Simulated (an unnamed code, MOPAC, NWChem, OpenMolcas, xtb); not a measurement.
**A ladder of methods for SiCNCl2 (SMILES N#C[Si](Cl)Cl)**

SiCNCl2, doublet, SMILES `N#C[Si](Cl)Cl`. Each level relaxes the structure for itself.

Each level gives the zero-point energy at each level's own minimum (kJ/mol). The values are calculated.

| level | kind | program | value (kJ/mol) |
| --- | --- | --- | --- |
| MNDOD | semi-empirical | MOPAC | 34.2 |
| PM7 | semi-empirical | MOPAC | 32.4 |
| GFN1-xTB | semi-empirical | xtb | 29.3 |
| GFN2-xTB | semi-empirical | xtb | 29.4 |
| UHF/3-21G | Hartree–Fock | OpenMolcas | 32.6 |
| UHF/6-31G* (spherical functions) | Hartree–Fock | NWChem | 33.5 |
| UHF/6-31G* (Cartesian functions) | Hartree–Fock | OpenMolcas | 33.6 |
| UPBE-D3(BJ)/def2-SVP | GGA | NWChem | 29.9 |
| UPBE0-D4/def2-TZVP | global hybrid | unnamed code | 31.2 |

Harmonic and unscaled. The values span 29.3 to 34.2 kJ/mol.
